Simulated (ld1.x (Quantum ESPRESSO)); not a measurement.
Pseudopotential generation for calcium: TM, PBE, scalar-relativistic.

ld1.x (Quantum ESPRESSO) 7.5 was run on this input:

```
&input
   title='Ca', zed=20., rel=1, dft='PBE', iswitch=3,
   config='[Ar] 3d1 4s1 4p0 4f-2',
   nld=4, rlderiv=4.20, eminld=-4.0, emaxld=5.0, deld=0.02
 /
 &inputp
   pseudotype=2, tm=.true., lloc=0,
   nlcc=.true., new_core_ps=.true., rcore=2.00,
   file_pseudopw='Ca.UPF', file_wfcaegen='ae.wfc', file_wfcncgen='nc.wfc', file_beta='beta', file_chi='chi'
 /
4
3P  2  1   6.00   0.00  1.95  1.95  0.0
3D  3  2   1.00   0.00  2.80  2.80  0.0
4F  4  3  -2.00   0.45  3.20  3.20  0.0
4S  1  0   1.00   0.00  3.85  3.85  0.0
 &test
   configts(1)='3p6 3d1 4s1 4p0'
 /
```

Command:

```bash
ld1.x < Ca.in > Ca.out
```

Output (shortened: banner, matrices, multipoles, cross overlaps and the repeated all-electron block are left out):

```
Program LD1 v.7.5
     --------------------------- All-electron run ----------------------------

     Ca
     scalar relativistic calculation

     atomic number is 20.00
     dft =PBE   lsd =0 sic =0 latt =0  beta=0.20 tr2=1.0E-14
     Exchange-correlation= PBE
                           (   1   4   3   4   0   0   0)
     mesh =1169 r(mesh) =  99.90979 a.u. xmin = -7.00 dx = 0.01250
     1 Ry =  13.60569312 eV, c = 137.03599908

     n l     nl                  e(Ry)          e(Ha)          e(eV)
     1 0     1S 1( 2.00)      -290.1244      -145.0622     -3947.3437
     2 0     2S 1( 2.00)       -30.2665       -15.1333      -411.7969
     2 1     2P 1( 6.00)       -24.4171       -12.2086      -332.2121
     3 0     3S 1( 2.00)        -3.2933        -1.6467       -44.8082
     3 1     3P 1( 6.00)        -1.9018        -0.9509       -25.8754
     3 2     3D 1( 1.00)        -0.0561        -0.0280        -0.7627
     4 0     4S 1( 1.00)        -0.2437        -0.1219        -3.3159
     4 1     4P 1( 0.00)        -0.0906        -0.0453        -1.2328

     final scf error:  2.1E-15 reached in  25 iterations

     Etot =   -1360.484559 Ry,    -680.242280 Ha,  -18510.335414 eV

     Ekin =    1369.712557 Ry,     684.856278 Ha,   18635.888717 eV
     Encl =   -3234.184094 Ry,   -1617.092047 Ha,  -44003.316284 eV
     Eh   =     576.119295 Ry,     288.059647 Ha,    7838.502327 eV
     Exc  =     -72.132317 Ry,     -36.066159 Ha,    -981.410173 eV

     normalization and overlap integrals

     s(1S/1S) =  1.000000  <r> =   0.0768  <r2> =    0.0079  r(max) =   0.0500
     s(2S/2S) =  1.000000  <r> =   0.3642  <r2> =    0.1571  r(max) =   0.2987
     s(2P/2P) =  1.000000  <r> =   0.3277  <r2> =    0.1329  r(max) =   0.2477
     s(3S/3S) =  1.000000  <r> =   1.1637  <r2> =    1.5653  r(max) =   0.9918
     s(3P/3P) =  1.000000  <r> =   1.2872  <r2> =    1.9617  r(max) =   1.0558
     s(3D/3D) =  1.000004  <r> =   3.4137  <r2> =   17.6569  r(max) =   1.3727
     s(4S/4S) =  1.000000  <r> =   4.2607  <r2> =   20.9539  r(max) =   3.5494
     s(4P/4P) =  1.000000  <r> =   5.9773  <r2> =   41.9101  r(max) =   4.7911

     ------------------------ End of All-electron run ------------------------

     --------------------- Generating NC pseudopotential ---------------------

      Generating local pot.: lloc=0, matching radius rcloc =   3.8500

      Computing core charge for nlcc:

       r > 2.02 : true rho core
      Core charge pseudized with two Bessel functions
      Integrated core pseudo-charge :   1.73

      Wfc   3P  rcut= 1.972  Using Troullier-Martins method

      Wfc   3D  rcut= 2.799  Using Troullier-Martins method

      Wfc   4F  rcut= 3.172  Using Troullier-Martins method

     ------------------- End of pseudopotential generation -------------------

     Computing logarithmic derivative in   4.20190
     Computing logarithmic derivative in   4.20190
     Computing the partial wave expansion
       no projector for channel:   0
     R is outside the sphere for l=    1 j= 0.00
     R is outside the sphere for l=    2 j= 0.00
     R is outside the sphere for l=    3 j= 0.00

     ---------------------- Testing the pseudopotential ----------------------

     Ca
     scalar relativistic calculation

     atomic number is 20.00   valence charge is  8.00
     dft =PBE   lsd =0 sic =0 latt =0  beta=0.20 tr2=1.0E-14
     mesh =1169 r(mesh) =  99.90979 xmin = -7.00 dx = 0.01250

     n l     nl             e AE (Ry)        e PS (Ry)    De AE-PS (Ry)
     2 1     3P   1( 6.00)       -1.90181       -1.90181        0.00000
     3 2     3D   1( 1.00)       -0.05606       -0.05606        0.00000
     1 0     4S   1( 1.00)       -0.24372       -0.24372        0.00000
     3 1     4P   1( 0.00)       -0.09061       -0.07307       -0.01754  !

     eps = 5.4E-15  iter =  8

     Etot =   -1360.484559 Ry,    -680.242280 Ha,  -18510.335414 eV
     Etotps =   -45.765153 Ry,     -22.882576 Ha,    -622.666627 eV

     Ekin =      22.941052 Ry,      11.470526 Ha,     312.128915 eV
     Encl =     -57.079262 Ry,     -28.539631 Ha,    -776.602921 eV
     Ehrt =      34.240115 Ry,      17.120058 Ha,     465.860503 eV
     Ecxc =      -9.559024 Ry,      -4.779512 Ha,    -130.057141 eV
     (Ecc =      -1.333819 Ry,      -0.666909 Ha,     -18.147530 eV)
     Epseu=     -36.308035 Ry,     -18.154018 Ha,    -493.995983 eV

     ---------------------- End of pseudopotential test ----------------------
```

Generation and configuration tests took about 1.1 s on one core of a shared server CPU.

Transferability test of the new file with ld1.x, input:

```
&input
   title='Ca', zed=20., rel=1, dft='PBE', iswitch=2,
   config='[Ar] 3d1 4s1 4p0 4f-2'
 /
 &test
   file_pseudo='Ca.UPF', nconf=8,
   configts(1)='3p6 3d1 4s1 4p0',
   configts(2)='3p6 3d0 4s2 4p0',
   configts(3)='3p6 3d0 4s1 4p0',
   configts(4)='3p6 3d0 4s0 4p0',
   configts(5)='3p6 3d0.5 4s1.5 4p0',
   configts(6)='3p6 3d0 4s0 4p2',
   configts(7)='3p5 3d0 4s2 4p0',
   configts(8)='3p6 3d0 4s1 4p1'
 /
```

```bash
ld1.x < Ca.test.in > Ca.test.out
```

Pseudopotential blocks of its output, shortened (energy terms left out; the distinct warnings before each block abridged to one line each):

```
     ---------------------- Testing the pseudopotential ----------------------

     n l     nl             e AE (Ry)        e PS (Ry)    De AE-PS (Ry)
     2 1     3P   1( 6.00)       -1.90181       -1.90181        0.00000
     3 2     3D   1( 1.00)       -0.05606       -0.05606        0.00000
     1 0     4S   1( 1.00)       -0.24372       -0.24372        0.00000
     3 1     4P   1( 0.00)       -0.09061       -0.07307       -0.01754  !

     eps = 3.8E-16  iter =  9

     Etot =   -1360.484559 Ry,    -680.242280 Ha,  -18510.335414 eV
     Etotps =   -45.765152 Ry,     -22.882576 Ha,    -622.666619 eV

     ---------------------- End of pseudopotential test ----------------------

          Warning: n=2, l=1 expected 0 nodes, found 1
     ---------------------- Testing the pseudopotential ----------------------

     n l     nl             e AE (Ry)        e PS (Ry)    De AE-PS (Ry)
     2 1     3P   1( 6.00)       -2.05856       -2.06093        0.00238
     3 2     3D   1( 0.00)       -0.14307       -0.13789       -0.00518  !
     1 0     4S   1( 2.00)       -0.27681       -0.27550       -0.00131
     3 1     4P   1( 0.00)       -0.10309       -0.07739       -0.02570  !

     eps = 4.4E-15  iter = 12

     Etot =   -1360.652303 Ry,    -680.326152 Ha,  -18512.617684 eV
     Etotps =   -45.933598 Ry,     -22.966799 Ha,    -624.958444 eV
     dEtot_ae =      -0.167744 Ry
     dEtot_ps =      -0.168446 Ry,   Delta E=       0.000702 Ry

     ---------------------- End of pseudopotential test ----------------------

          ---------------------- Testing the pseudopotential ----------------------

     n l     nl             e AE (Ry)        e PS (Ry)    De AE-PS (Ry)
     2 1     3P   1( 6.00)       -2.56374       -2.56018       -0.00357
     3 2     3D   1( 0.00)       -0.61281       -0.60128       -0.01153  !
     1 0     4S   1( 1.00)       -0.65894       -0.65736       -0.00158
     3 1     4P   1( 0.00)       -0.43600       -0.38219       -0.05381  !

     eps = 5.8E-15  iter = 11

     Etot =   -1360.188587 Ry,    -680.094293 Ha,  -18506.308498 eV
     Etotps =   -45.471566 Ry,     -22.735783 Ha,    -618.672170 eV
     dEtot_ae =       0.295973 Ry
     dEtot_ps =       0.293587 Ry,   Delta E=       0.002386 Ry

     ---------------------- End of pseudopotential test ----------------------

          ---------------------- Testing the pseudopotential ----------------------

     n l     nl             e AE (Ry)        e PS (Ry)    De AE-PS (Ry)
     2 1     3P   1( 6.00)       -3.16483       -3.16637        0.00154
     3 2     3D   1( 0.00)       -1.17112       -1.15906       -0.01206  !
     1 0     4S   1( 0.00)       -1.06864       -1.07785        0.00921  !
     3 1     4P   1( 0.00)       -0.78384       -0.68428       -0.09956  !

     eps = 5.1E-15  iter =  7

     Etot =   -1359.319767 Ry,    -679.659883 Ha,  -18494.487606 eV
     Etotps =   -44.601107 Ry,     -22.300553 Ha,    -606.828971 eV
     dEtot_ae =       1.164792 Ry
     dEtot_ps =       1.164046 Ry,   Delta E=       0.000747 Ry

     ---------------------- End of pseudopotential test ----------------------

          ---------------------- Testing the pseudopotential ----------------------

     n l     nl             e AE (Ry)        e PS (Ry)    De AE-PS (Ry)
     2 1     3P   1( 6.00)       -1.95556       -1.95931        0.00375
     3 2     3D   1( 0.50)       -0.08124       -0.08109       -0.00014
     1 0     4S   1( 1.50)       -0.25267       -0.25254       -0.00013
     3 1     4P   1( 0.00)       -0.09176       -0.07139       -0.02036  !

     eps = 3.1E-15  iter = 12

     Etot =   -1360.574926 Ry,    -680.287463 Ha,  -18511.564910 eV
     Etotps =   -45.855503 Ry,     -22.927752 Ha,    -623.895909 eV
     dEtot_ae =      -0.090366 Ry
     dEtot_ps =      -0.090351 Ry,   Delta E=      -0.000015 Ry

     ---------------------- End of pseudopotential test ----------------------

          Warning: n=3, l=2 expected 0 nodes, found 1
     ---------------------- Testing the pseudopotential ----------------------

     n l     nl             e AE (Ry)        e PS (Ry)    De AE-PS (Ry)
     2 1     3P   1( 6.00)       -2.24807       -2.34552        0.09745  !
     3 2     3D   1( 0.00)       -0.29651       -0.36778        0.07127  !
     1 0     4S   1( 0.00)       -0.36535       -0.40982        0.04447  !
     3 1     4P   1( 2.00)       -0.17559       -0.17014       -0.00545  !

     eps = 9.1E-15  iter = 15

     Etot =   -1360.288389 Ry,    -680.144195 Ha,  -18507.666380 eV
     Etotps =   -45.497694 Ry,     -22.748847 Ha,    -619.027663 eV
     dEtot_ae =       0.196170 Ry
     dEtot_ps =       0.267458 Ry,   Delta E=      -0.071288 Ry

     ---------------------- End of pseudopotential test ----------------------

          ---------------------- Testing the pseudopotential ----------------------

     n l     nl             e AE (Ry)        e PS (Ry)    De AE-PS (Ry)
     2 1     3P   1( 5.00)       -3.06377       -3.06866        0.00488
     3 2     3D   1( 0.00)       -0.99961       -0.93443       -0.06518  !
     1 0     4S   1( 2.00)       -0.79959       -0.78906       -0.01053  !
     3 1     4P   1( 0.00)       -0.53490       -0.43766       -0.09724  !

     eps = 6.0E-15  iter = 28

     Etot =   -1358.104252 Ry,    -679.052126 Ha,  -18477.949684 eV
     Etotps =   -43.375599 Ry,     -21.687799 Ha,    -590.155086 eV
     dEtot_ae =       2.380307 Ry
     dEtot_ps =       2.389554 Ry,   Delta E=      -0.009246 Ry

     ---------------------- End of pseudopotential test ----------------------

          ---------------------- Testing the pseudopotential ----------------------

     n l     nl             e AE (Ry)        e PS (Ry)    De AE-PS (Ry)
     2 1     3P   1( 6.00)       -2.15731       -2.20337        0.04605  !
     3 2     3D   1( 0.00)       -0.22273       -0.25276        0.03003  !
     1 0     4S   1( 1.00)       -0.32482       -0.34624        0.02142  !
     3 1     4P   1( 1.00)       -0.14269       -0.12859       -0.01410  !

     eps = 8.4E-15  iter = 15

     Etot =   -1360.474315 Ry,    -680.237158 Ha,  -18510.196032 eV
     Etotps =   -45.725791 Ry,     -22.862895 Ha,    -622.131078 eV
     dEtot_ae =       0.010244 Ry
     dEtot_ps =       0.039361 Ry,   Delta E=      -0.029117 Ry

     ---------------------- End of pseudopotential test ----------------------
```
